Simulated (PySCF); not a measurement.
19F chemical shifts

- GIAO PBE0/pcSseg-1 shieldings
- PBE0-D3(BJ)/def2-SVP geometry
- run in PySCF 2.14
- non-relativistic, gas phase, one averaged value for each set of equivalent atoms, one computed conformer

Shieldings were converted by a linear fit to measured shifts: 19F (scatter 6.9 ppm rms, 7.7 ppm with the 5 outliers that the fit left out vs CFCl3, solution or neat liquid, with a term for F on sp3 carbon). A few per cent of atoms miss by over 2 rms, more outside the fitted compound classes.

Give the 19F shifts of `C=C(F)C(F)(F)F`, `O=C([C@@H]1OC[C@H]1F)C(F)(F)F`, `F/C=C/O/C=C(\F)OC(F)F`, `F[C@@H]1C=CO[C@@H]1OC(F)(F)F`, `F[C@H]1C=C(OC(F)(F)F)CO1`, `O=C1CO[C@@H]1[C@H](F)C(F)(F)F`, `F/C=C\O/C=C(/F)OC(F)F`, `F[C@@H]1C=CO[C@H]1OC(F)(F)F`, `O=C([C@@H]1OC[C@@H]1F)C(F)(F)F`, `C=C(OC(F)F)C(=O)C(F)F`.

## Answers


```csv
compound,environment,δ (ppm)
[CH2:1]=[C:2]([F:3])[C:4]([F:5])([F:6])[F:7],F5/6/7: fluorine of a CF3 group (×3),-74.2
[CH2:1]=[C:2]([F:3])[C:4]([F:5])([F:6])[F:7],F3: vinylic fluorine,-116.8
[O:1]=[C:2]([C@@H:3]1[O:4][CH2:5][C@H:6]1[F:7])[C:8]([F:9])([F:10])[F:11],F9/10/11: fluorine of a CF3 group (×3),-75.9
[O:1]=[C:2]([C@@H:3]1[O:4][CH2:5][C@H:6]1[F:7])[C:8]([F:9])([F:10])[F:11],F7: fluorine on an sp3 carbon,-165.2
[F:1]/[CH:2]=[CH:3]/[O:4]/[CH:5]=[C:6](\[F:7])[O:8][CH:9]([F:10])[F:11],F10/11: fluorine of a CF2 group (×2),-86.7
[F:1]/[CH:2]=[CH:3]/[O:4]/[CH:5]=[C:6](\[F:7])[O:8][CH:9]([F:10])[F:11],F7: vinylic fluorine,-115.0
[F:1]/[CH:2]=[CH:3]/[O:4]/[CH:5]=[C:6](\[F:7])[O:8][CH:9]([F:10])[F:11],F1: vinylic fluorine,-178.5
[F:1][C@@H:2]1[CH:3]=[CH:4][O:5][C@@H:6]1[O:7][C:8]([F:9])([F:10])[F:11],F9/10/11: fluorine of an OCF3 group (×3),-60.7
[F:1][C@@H:2]1[CH:3]=[CH:4][O:5][C@@H:6]1[O:7][C:8]([F:9])([F:10])[F:11],F1: fluorine on an sp3 carbon,-194.2
[F:1][C@H:2]1[CH:3]=[C:4]([O:5][C:6]([F:7])([F:8])[F:9])[CH2:10][O:11]1,F7/8/9: fluorine of an OCF3 group (×3),-62.2
[F:1][C@H:2]1[CH:3]=[C:4]([O:5][C:6]([F:7])([F:8])[F:9])[CH2:10][O:11]1,F1: fluorine on an sp3 carbon,-101.1
[O:1]=[C:2]1[CH2:3][O:4][C@@H:5]1[C@H:6]([F:7])[C:8]([F:9])([F:10])[F:11],F9/10/11: fluorine of a CF3 group (×3),-76.2
[O:1]=[C:2]1[CH2:3][O:4][C@@H:5]1[C@H:6]([F:7])[C:8]([F:9])([F:10])[F:11],F7: fluorine on an sp3 carbon,-210.1
[F:1]/[CH:2]=[CH:3]\[O:4]/[CH:5]=[C:6](/[F:7])[O:8][CH:9]([F:10])[F:11],F10/11: fluorine of a CF2 group (×2),-85.7
[F:1]/[CH:2]=[CH:3]\[O:4]/[CH:5]=[C:6](/[F:7])[O:8][CH:9]([F:10])[F:11],F7: vinylic fluorine,-136.2
[F:1]/[CH:2]=[CH:3]\[O:4]/[CH:5]=[C:6](/[F:7])[O:8][CH:9]([F:10])[F:11],F1: vinylic fluorine,-162.8
[F:1][C@@H:2]1[CH:3]=[CH:4][O:5][C@H:6]1[O:7][C:8]([F:9])([F:10])[F:11],F9/10/11: fluorine of an OCF3 group (×3),-59.9
[F:1][C@@H:2]1[CH:3]=[CH:4][O:5][C@H:6]1[O:7][C:8]([F:9])([F:10])[F:11],F1: fluorine on an sp3 carbon,-170.6
[O:1]=[C:2]([C@@H:3]1[O:4][CH2:5][C@@H:6]1[F:7])[C:8]([F:9])([F:10])[F:11],F9/10/11: fluorine of a CF3 group (×3),-76.7
[O:1]=[C:2]([C@@H:3]1[O:4][CH2:5][C@@H:6]1[F:7])[C:8]([F:9])([F:10])[F:11],F7: fluorine on an sp3 carbon,-178.1
[CH2:1]=[C:2]([O:3][CH:4]([F:5])[F:6])[C:7](=[O:8])[CH:9]([F:10])[F:11],F5/6: fluorine of a CF2 group (×2),-80.0
[CH2:1]=[C:2]([O:3][CH:4]([F:5])[F:6])[C:7](=[O:8])[CH:9]([F:10])[F:11],F10/11: fluorine of a CF2 group (×2),-134.1
```

Timing: 10 timed runs behind this (PBE0/pcSseg-1 NMR shielding; inputs of 9 to 15 atoms) took 10 to 43 s of wall time each (median 37 s), on one thread of Arm Neoverse V1 or Arm Neoverse V2 (where recorded). Some hosts were shared with other jobs, which can slow a run.
